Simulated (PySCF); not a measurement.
Species: C5H6Cl2F (doublet state).
Geometry (GFN2-xTB, Å), atoms numbered from 1 in this order:
```xyz
14
C5H6Cl2F angstrom
C      0.0624   -1.3137    0.7276
C     -0.3090   -0.0405    0.0501
C     -1.7572    0.3434   -0.0280
F     -2.5760   -0.5648    0.5841
C      0.6215    0.8104   -0.5147
Cl     0.0047    2.2622   -1.2756
C      1.9948    0.7296   -0.5973
Cl     2.9426   -0.5342    0.0266
H     -0.8275   -1.8193    1.0904
H      0.5886   -1.9792    0.0425
H      0.7266   -1.1255    1.5716
H     -1.9387    1.3109    0.4604
H     -2.0919    0.4152   -1.0725
H      2.5584    1.5051   -1.0875
```

The hyperfine couplings belong to this conformer and change with its torsions.

Identity: `C/C(CF)=C(/Cl)[CH]Cl` [radical].

Computed, not measured: UKS B3LYP, pcH-1 on C Cl F H, non-relativistic, mean-field spin-orbit, GIAO in PySCF 2.14.0. The structure is a single GFN2-xTB conformer in the gas phase; no vibrational or solvent corrections. Couplings are sensitive to structure, and on GFN2-xTB geometries they can be far from those on DFT ones. No stability test was run, so a lower SCF solution isn't excluded. ⟨S²⟩ is 0.776 where a pure state has 0.75.

(1) Predict the first-order ENDOR lines of C7, C2, C5, C3, C1, F4, H12/H13, H9/H10/H11, H14 and Cl8 under fast tumbling at B = 341.0 mT (X band).

(2) Which pairs are centred on the nuclear Larmor frequency, and which on half the coupling?

(3) At what field would the lower line of C2 fall to zero frequency?

Answers

(1) For S = 1/2 in fast tumbling each set of equivalent nuclei gives two lines, ν± = |νn ± a/2| to first order, with νn = g_N μN B/h and μN/h = 7.62259 MHz/T.

| nuclei | isotope | g_N | νn (MHz) | a_iso (MHz) | lower line (MHz) | upper line (MHz) |
| --- | --- | --- | --- | --- | --- | --- |
| C7 | 13C | 1.4048 | 3.65 | 63.69 | 28.19 | 35.49 |
| C2 | 13C | 1.4048 | 3.65 | 55.97 | 24.33 | 31.64 |
| C5 | 13C | 1.4048 | 3.65 | -55.29 | 23.99 | 31.30 |
| C3 | 13C | 1.4048 | 3.65 | -24.37 | 8.54 | 15.84 |
| C1 | 13C | 1.4048 | 3.65 | -19.69 | 6.19 | 13.49 |
| F4 | 19F | 5.2577 | 13.67 | -3.82 | 11.76 | 15.58 |
| H12/H13 | 1H | 5.5857 | 14.52 | 71.40 | 21.18 | 50.22 |
| H9/H10/H11 | 1H | 5.5857 | 14.52 | 46.02 | 8.49 | 37.53 |
| H14 | 1H | 5.5857 | 14.52 | -42.70 | 6.83 | 35.87 |
| Cl8 | 35Cl | 0.5479 | 1.42 | 4.45 | 0.80 | 3.65 |

The rows for 13C, of low natural abundance, apply to labelled samples.

(2) Centred on νn, since |a| < 2νn: F4. Centred on |a|/2 and split by 2νn: C7, C2, C5, C3, C1, H12/H13, H9/H10/H11, H14 and Cl8.

(3) Where νn = |a|/2, that is B = 27.99 MHz/(1.4048 × 7.62259 MHz/T) = 2610 mT, as far as first order holds there.

Couplings of abundant isotopes left out: Cl6 (-1.5 MHz).

Nuclei that the bonding pattern makes equivalent are averaged, as if the motion that swaps them (rotation, inversion, ring flip) were fast. The three 1H nuclei of mean +46.0 MHz run from 1.7 to 68.4 MHz in the frozen geometry.

Main isotope only: 35Cl (natural samples also hold 24 % 37Cl, magnetic too, which adds its own pattern).

Timing: the PySCF run behind this (14 atoms in its input) took 83 s (wall time) on one thread of Arm Neoverse V2, with a peak memory of 0.97 GiB. The host was shared with other jobs.
